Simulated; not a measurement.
Results of a calculation; reference values are marked as such.
Polarisability of neutral lawrencium, [Rn] 5f14 7s2 7p1, at imaginary frequency. Level of theory: scalar-relativistic Kohn-Sham, LDA (Slater exchange, Perdew-Wang correlation), spin-polarised, spherical densities, finite nucleus; open shells are filled with parallel spins first (spin-orbit coupling, left out, can overturn this in heavy ions); Fermi nuclear charge, rms radius 5.95 fm (estimated from 0.836 A^(1/3) + 0.57 fm) (a radial shooting solver on a logarithmic mesh with Libxc functionals). Response by self-consistent Sternheimer equations with the Hartree and adiabatic LDA kernel, the relativistic mass of each level held fixed and spin-orbit coupling left out.

w (hartree)  alpha1(iw) (bohr^3)
0.00266                    169.2
0.0143                     165.7
0.0360                     148.2
0.0697                     114.5
0.118                      79.79
0.186                      52.47
0.280                      33.13
0.413                      20.50
0.605                      12.70
0.892                      7.950
1.35                       4.930
2.12                       2.882
3.59                       1.471
6.94                      0.5720
17.5                      0.1276

Static values: alpha1 = 169.4 bohr^3 (25.10 angstrom^3; uncoupled 160.1). C6 = 2520, triple-dipole C9 = 290800 atomic units. One-pole (London) frequency 4 C6 / (3 alpha1^2) = 0.117 hartree, against 0.079 for minus the highest occupied eigenvalue. Recommended static value: 320 bohr^3 (Schwerdtfeger and Nagle, 2023 table).

Time and hardware: the run behind this took 2.4 s of wall time on one thread (processor not recorded).
